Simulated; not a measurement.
SiH2Me(NHEt) (C₃H₁₁NSi), relaxed as a singlet with RKS r2SCAN-D4/def2-SVP, starting from the GFN2-xTB geometry. Force threshold 0.02 eV/Å.

Start:

```csv
atom,x (Å),y (Å),z (Å)
C1,0.639,-1.953,-1.778
C2,-0.664,0.629,1.377
C3,-0.754,2.077,0.900
N4,-0.512,-0.317,0.299
Si5,1.010,-0.730,-0.382
H6,1.798,0.393,-0.930
H7,1.785,-1.347,0.702
H8,1.563,-2.378,-2.155
H9,0.136,-1.476,-2.613
H10,0.014,-2.771,-1.436
H11,-1.319,-0.317,-0.307
H12,-1.566,0.377,1.949
H13,0.198,0.516,2.037
H14,0.146,2.341,0.351
H15,-0.863,2.750,1.746
H16,-1.611,2.205,0.241
```

```json
{"step": "1", "energy (eV)": "-12649.1553", "largest force component (eV/Å)": "0.686", "SCF passes": "18"}
{"step": "2", "energy (eV)": "-12649.2365", "largest force component (eV/Å)": "0.331", "SCF passes": "19"}
{"step": "3", "energy (eV)": "-12649.2442", "largest force component (eV/Å)": "0.097", "SCF passes": "20"}
{"step": "4", "energy (eV)": "-12649.2450", "largest force component (eV/Å)": "0.146", "SCF passes": "19"}
{"step": "5", "energy (eV)": "-12649.2462", "largest force component (eV/Å)": "0.044", "SCF passes": "20"}
{"step": "6", "energy (eV)": "-12649.2470", "largest force component (eV/Å)": "0.023", "SCF passes": "19"}
{"step": "7", "energy (eV)": "-12649.2478", "largest force component (eV/Å)": "0.066", "SCF passes": "19"}
{"step": "8", "energy (eV)": "-12649.2482", "largest force component (eV/Å)": "0.030", "SCF passes": "20"}
{"step": "9", "energy (eV)": "-12649.2485", "largest force component (eV/Å)": "0.008", "SCF passes": "20"}
{"step": "10", "energy (eV)": "-12649.2488", "largest force component (eV/Å)": "0.014", "SCF passes": "19"}
{"step": "11", "energy (eV)": "-12649.2489", "largest force component (eV/Å)": "0.011", "SCF passes": "19"}
```

Force components are those of the run's own axes.

End:

Cartesian coordinates in Å:
```
C 0.6878 -2.0822 -1.7368
C -0.7282 0.6245 1.3292
C -0.7212 2.1236 1.0365
N -0.5634 -0.2237 0.1592
Si 0.9706 -0.6983 -0.5049
H 1.7432 0.3914 -1.2033
H 1.8176 -1.1406 0.6477
H 1.6431 -2.4306 -2.1612
H 0.0610 -1.7414 -2.5778
H 0.1855 -2.9398 -1.2619
H -1.3472 -0.1593 -0.4872
H -1.6676 0.3558 1.8497
H 0.0834 0.3835 2.0396
H 0.2300 2.4317 0.5722
H -0.8602 2.7130 1.9580
H -1.5344 2.3923 0.3409
```

By distances, no bond broke or formed. The bond that changes most is Si5–H6, from 1.48 to 1.51 Å (atoms count from 1).

The force fell under the threshold at step 9, but the optimiser went on. No frequencies were taken in this run, so the end may be a saddle point.

Run time 16 s (4 threads of Intel Xeon on a shared host).
